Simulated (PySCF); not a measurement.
Input for PySCF:
```python
from pyscf import gto, scf, cc

mol = gto.Mole()
mol.atom = '''
    O    -1.073710   -0.429261   -0.004282
    C    -0.046169    0.187518    0.001412
    O     1.150280    0.118270    0.001940
    H    -0.335546    1.362823    0.010264
'''
mol.basis = '6-31g**'
mol.charge = 0
mol.spin = 1
mol.verbose = 4
mol.build()

mf = scf.UHF(mol)
mf.kernel()

mycc = cc.CCSD(mf, frozen=3)
mycc.kernel()
print('E(CCSD) = %.10f' % mycc.e_tot)
```

What does this run give for the nuclear repulsion energy, SCF-reference Mulliken (on the basis functions themselves) charges in atom order, SCF-reference dipole moment?


```json
{
 "nuclear_repulsion_energy": "64.1669 Eh",
 "SCF-reference Mulliken (on the basis functions themselves) charges in atom order": "O1 -0.44, C2 0.65, O3 -0.44, H4 0.23",
 "SCF-reference dipole moment": "1.91 D"
}
```

The nuclear repulsion energy follows from the geometry alone. The charges and dipole moment belong to the state on which the SCF converged, which isn't shown to be the lowest.
